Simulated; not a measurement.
`C[N]1B[SiH2][AlH]1` + `[SiH3][GeH3]` → `C[SiH2][GeH3]` + `B1[NH][AlH][SiH2]1`  (formal exchange of groups at a C–N bond)

Isolated molecules relaxed with PBE0-D4/def2-TZVP; ΔE leaves out vibrations. CCSD(T)/CBS is the MP2 limit (def2-TZVPP, def2-QZVPP) plus CCSD(T) − MP2 in def2-TZVPP, frozen cores. Functionals use def2-TZVPP. HSE06 is defined as in plane-wave codes. For Ge outer-core shells are correlated without core-valence functions, which leaves a few kJ/mol of doubt a bond. Scalar relativity is left out up to krypton.

`C[N]1B[SiH2][AlH]1`:

```xyz
12

C     0.301   -0.363   -1.907
N    -0.002   -0.048   -0.525
B     0.806   -0.429    0.564
Si   -0.101    0.279    2.258
Al   -1.369    0.847    0.310
H     1.233   -0.928   -1.981
H     0.403    0.549   -2.503
H    -0.498   -0.957   -2.358
H     1.819   -1.055    0.400
H    -0.625   -0.727    3.223
H     0.613    1.343    3.018
H    -2.581    1.489   -0.498
```

`[SiH3][GeH3]`:

```xyz
8

Si   -1.110    0.453   -0.048
Ge    1.089   -0.445    0.047
H    -1.315    1.421    1.062
H    -2.114   -0.637    0.075
H    -1.320    1.155   -1.341
H     2.136    0.674   -0.088
H     1.311   -1.454   -1.092
H     1.323   -1.167    1.385
```

`C[SiH2][GeH3]`:

Z-matrix (Å, degrees):
```
C
Si 1 1.875
H 1 1.092 2 110.8
H 1 1.092 2 110.6 3 120.0
H 1 1.092 2 110.8 3 -120.0
Ge 2 2.380 1 111.3 3 59.9
H 2 1.490 1 110.3 3 -179.4
H 2 1.490 1 110.3 3 -60.7
H 6 1.540 2 110.8 1 -59.8
H 6 1.540 2 110.8 1 59.6
H 6 1.539 2 111.6 1 179.9
```

`B1[NH][AlH][SiH2]1`:

```xyz
9

B    -0.312    0.584   -0.943
N    -0.438   -0.821   -0.967
Al    0.140   -1.342    0.687
Si    0.445    1.034    0.913
H    -0.615    1.277   -1.874
H    -0.793   -1.294   -1.787
H     0.175   -2.856    1.168
H    -0.423    1.815    1.838
H     1.821    1.602    0.965
```

```csv
level,ΔE (kcal/mol),difference from CCSD(T)/CBS
LDA (SPW92),-15.1,1.8
BLYP-D4,-15.2,1.7
r2SCAN-D4,-17.0,-0.1
r2SCAN0,-17.4,-0.5
HSE06,-16.6,0.3
HF/def2-SVP,-14.0,2.9
CCSD(T)/def2-SVP,-12.5,4.4
CCSD(T)/def2-TZVPP,-16.2,0.7
HF/CBS(def2),-16.2,0.7
CCSD/CBS(def2),-17.1,-0.2
CCSD(T)/CBS,-16.9,0
```

Largest T1 diagnostic among the species: 0.015.

At CCSD(T), def2-SVP lies +4.4 kcal/mol from the extrapolated value and def2-TZVPP +0.7 kcal/mol. Leaving LDA and LC-ωPBE aside and taking each functional with its dispersion term where it has one, the values, not all of them listed here, spread over 2.1 kcal/mol, from r2SCAN0-D4 to BLYP-D4. LDA lies +0.9 kcal/mol from PBE without D4. From BLYP to BHLYP (50 % exact exchange), in def2-TZVPP and without D4, ΔE moves by −0.8 kcal/mol.

CCSD(T)/CBS has its own doubt, a few kJ/mol and more with outer-core shells, so smaller differences from it don't rank the levels.

Wall times of runs on species here (8 to 12 atoms): BLYP-D4/def2-TZVPP single point (4 runs), 0.7 to 2.7 s each; PBE0-D4/def2-TZVPP single point (4 runs), 0.8 to 3.6 s each; r2SCAN0-D4/def2-TZVPP single point (4 runs), 1.4 to 6.5 s each; r2SCAN-D4/def2-TZVPP single point (4 runs), 1.4 to 6 s each; MP2/def2-QZVPP single point (4 runs), 5.5 to 27 s each; PBE0-D4/def2-TZVP vibrational analysis (4 runs), 26 s to 3 min each. They ran on 2 to 4 threads of various Arm Neoverse and Intel Xeon processors (where recorded). Some hosts were shared, and the program was a development build.
